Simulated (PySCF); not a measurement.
Spectrum to structure. Computed with TDDFT CAM-B3LYP/def2-SVPD, vertical, gas phase, core orbitals frozen in the response (PySCF 2.14.0, density-fitted response routines). Geometries: GFN2-xTB, one conformer each.

| state | E (eV) | f |
| --- | --- | --- |
| S1 | 7.58 | 0.0006 |
| S2 | 7.64 | 0.0019 |
| S3 | 7.68 | 0.0018 |
| S4 | 7.90 | 0.0073 |
| S5 | 7.99 | 0.0050 |
| S6 | 8.11 | 0.013 |
| S7 | 8.14 | 0.0028 |
| S8 | 8.28 | 0.012 |

Orbital energies (eV): HOMO-3 -10.71, HOMO-2 -10.50, HOMO-1 -9.84, HOMO -9.28, LUMO 1.25, LUMO+1 1.56, LUMO+2 1.72.

Question: Which candidate is it? All have the formula C7H7N.
A. `c1n(ccc1)C=C=C`
B. `[H]/N=C/CC#CC#CC`
C. `N#C[C@@H]1[C@H]2C[C@@H]3[C@H]2[C@H]13`

Answer: C. Its S1, at 7.58 eV, is the highest among the candidates; the nearest of the others has S1 at 4.85 eV. S1 is HOMO→LUMO (24%), HOMO→LUMO+1 (24%). Löwdin shares by element: HOMO carbon 72% or more (atoms not listed hold the other 28%); LUMO carbon 24% or more, hydrogen 18% or more (atoms not listed hold the other 58%). At the same level the other candidates give, for their lowest levels:
- `C=C=Cn1cccc1`: 4.85 eV (f 0.000); 5.49 eV (f 0.126); 5.75 eV (f 0.420); 5.86 eV (f 0.001); 6.29 eV (f 0.012); T1 3.95 eV; HOMO -7.53, LUMO 0.81 eV
- `[H]/N=C/CC#CC#CC`: 4.74 eV (f 0.000); 4.95 eV (f 0.002); 4.99 eV (f 0.001); 5.28 eV (f 0.008); 6.52 eV (f 0.004); T1 3.93 eV; HOMO -8.10, LUMO 0.52 eV
Triplets come from the Tamm–Dancoff approximation.

Time and hardware: 3 timed runs behind this (TDDFT CAM-B3LYP/def2-SVPD; inputs of 15 atoms) needed 35 s to 2.1 min of wall time each, on one thread of Arm Neoverse V2 or Intel Xeon at 2.5 GHz (where recorded). Some hosts were shared, so the times are rough.
